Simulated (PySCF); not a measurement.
# NMR parameters of Os(C5H4Me)(CO)2(SiH3)

Os(C5H4Me)(CO)2(SiH3), C8H10O2OsSi, point group C1.

Bonds: Os1-C2, Os1-C4, Os1-C5, Os1-C6, Os1-C7, Os1-C15, Os1-C17, Os1-Si19, C2-C3, C2-C4, C2-C7, C4-C5, C5-C6, C6-C7, C15-O16, C17-O18. C3 carries H8, H9, H10; C4 carries H11; C5 carries H12; C6 carries H13; C7 carries H14; Si19 carries H20, H21, H22.

GIAO calculations in PySCF 2.14 on the PBE0-D3(BJ)/def2-SVP structure: isolated species, scalar relativity only through the core potential, equivalent atoms averaged; basis pcSseg-1 (def2-TZVP on Os).

Task: Give the isotropic shieldings (ppm) with PBE0, wB97X-D.

Result: 
```json
{"atoms": "Si19", "environment": "silicon bonded to Os, 3 H", "PBE0": "409.8", "wB97X-D": "411.2"}
{"atoms": "O16/O18", "environment": "oxygen bonded to C", "PBE0": "-47.2", "wB97X-D": "-49.9"}
{"atoms": "C15/C17", "environment": "carbon bonded to O, Os", "PBE0": "-33.8", "wB97X-D": "-36.5"}
{"atoms": "C2", "environment": "carbon bonded to 3 C, Os", "PBE0": "74.4", "wB97X-D": "74.4"}
{"atoms": "C5/C6", "environment": "carbon bonded to 2 C, Os, H", "PBE0": "94.9", "wB97X-D": "94.8"}
{"atoms": "C4/C7", "environment": "carbon bonded to 2 C, Os, H", "PBE0": "97.7", "wB97X-D": "98.0"}
{"atoms": "C3", "environment": "carbon bonded to C, 3 H", "PBE0": "168.2", "wB97X-D": "168.3"}
{"atoms": "H11/H14", "environment": "hydrogen on a carbon bonded to 2 C, Os", "PBE0": "26.45", "wB97X-D": "26.58"}
{"atoms": "H12/H13", "environment": "hydrogen on a carbon bonded to 2 C, Os", "PBE0": "26.57", "wB97X-D": "26.70"}
{"atoms": "H20/H21/H22", "environment": "hydrogen on a silicon bonded to Os", "PBE0": "27.39", "wB97X-D": "27.59"}
{"atoms": "H8/H9/H10", "environment": "hydrogen on a carbon bonded to C", "PBE0": "29.19", "wB97X-D": "29.34"}
{"atoms": "HOMO–LUMO gap (eV)", "environment": "–", "PBE0": "5.99", "wB97X-D": "9.42"}
```

Task: And the chemical shifts, against references computed in the same way?

Result: 
```csv
atoms,"nucleus, reference",PBE0,wB97X-D
Si19,"$^{29}$Si, TMS",-57.8,-58.2
O16/O18,"$^{17}$O, H2O",381.7,383.1
C15/C17,"$^{13}$C, TMS",218.3,221.0
C2,"$^{13}$C, TMS",110.0,110.1
C5/C6,"$^{13}$C, TMS",89.5,89.8
C4/C7,"$^{13}$C, TMS",86.7,86.5
C3,"$^{13}$C, TMS",16.2,16.2
H11/H14,"$^{1}$H, TMS",4.82,4.80
H12/H13,"$^{1}$H, TMS",4.70,4.68
H20/H21/H22,"$^{1}$H, TMS",3.88,3.79
H8/H9/H10,"$^{1}$H, TMS",2.08,2.04
```

Task: Which part of the shielding of Si19 depends on the functional?

Result: Diamagnetic: PBE0 879, wB97X-D 878 ppm; paramagnetic: PBE0 -469, wB97X-D -467 ppm. The diamagnetic part, set mainly by inner electrons, hardly moves; the paramagnetic part goes with low-lying magnetically allowed excitations and carries the spread.

Os is described by an effective core potential, so it has no shielding of its own here; spin–orbit effects on the atoms bonded to it, which can be large, are absent, and the values of these neighbours are rough. The averaged C atoms aren't alike in the static structure (σ from 86 to 104 ppm); the average presumes fast exchange among these sites. Unscaled 17O shifts of doubly bonded oxygen tend to come out too high, by tens of ppm or more. Experimental scales use liquid or dissolved standards, which lie at an offset from isolated H2O (liquid H2O: subtract about 36 ppm).

Wall time of the runs with 22 atoms in the input: PBE0/pcSseg-1 Os:def2-TZVP NMR shielding, 1.7 min; wB97X-D/pcSseg-1 Os:def2-TZVP NMR shielding, 1.9 min. They ran on 2 threads of AMD EPYC 7R43. Each time covers all that its run computed. The hosts were shared with other jobs.
